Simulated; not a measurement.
Pulling on the Se4–H5 bond in H3InSe (SMILES [SeH][InH2]) (multiplicity 1 held, fragments rigid). Energies count from the point at 1.472 Å.
Geometry at that point (charge 0, multiplicity 1):
```xyz
5

In     0.223     0.018    -0.990
H     -1.022    -0.562    -2.020
H      1.781     0.621    -1.393
Se    -0.372    -0.043     1.471
H      0.926     0.514     1.884
```

Restricted levels (R-, RO-) in cc, def2 and unpolarised 6-31G sets keep to the state of the molecule at rest. Unrestricted levels (U-) break spin symmetry where that is lower. Active spaces are followed from a long bond inwards. Levels need not reach the same state.

Cores are frozen in the correlated methods. Filled d and f shells under p-block atoms count as core.

Programs: an electronic-structure code (Gaussian basis) for Hartree–Fock, density functionals and correlated methods.  In def2 rows elements past Kr take small-core potentials, without spin–orbit coupling.

```tsv
level	energy at R = 4.709 Å (eV)
U-HF/def2-SVP	2.510
U-CCSD/def2-SVP	3.385
U-CCSD(T)/def2-SVP	3.415
R-CCSDT(Q)/def2-SVP	3.392
CASSCF(4,3)/def2-SVP	[?]
SC-NEVPT2 on CASSCF(4,3)/def2-SVP	[?]
FIC-NEVPT4(SD) on CASSCF(4,3)/def2-SVP	3.393
FIC-MRCISD on CASSCF(4,3)/def2-SVP	3.378
FIC-MRCISD+Q on CASSCF(4,3)/def2-SVP	3.407
```

What belongs in the gaps?


- CASSCF(4,3)/def2-SVP, energy at R = 4.709 Å (eV): 3.076
- SC-NEVPT2 on CASSCF(4,3)/def2-SVP, energy at R = 4.709 Å (eV): 3.307

Doubts at one or more of the structures used: a spin-contaminated determinant (U-HF/def2-SVP, U-CCSD/def2-SVP, U-CCSD(T)/def2-SVP); other coupled-cluster roots lie near (R-CCSDT(Q)/def2-SVP); a restricted determinant that unrestricted orbitals would lower (R-CCSDT(Q)/def2-SVP); active orbitals that take no part (CASSCF(4,3)/def2-SVP, SC-NEVPT2 on CASSCF(4,3)/def2-SVP, FIC-NEVPT4(SD) on CASSCF(4,3)/def2-SVP, FIC-MRCISD on CASSCF(4,3)/def2-SVP, FIC-MRCISD+Q on CASSCF(4,3)/def2-SVP).

The program is a quantum-chemistry and plane-wave code.
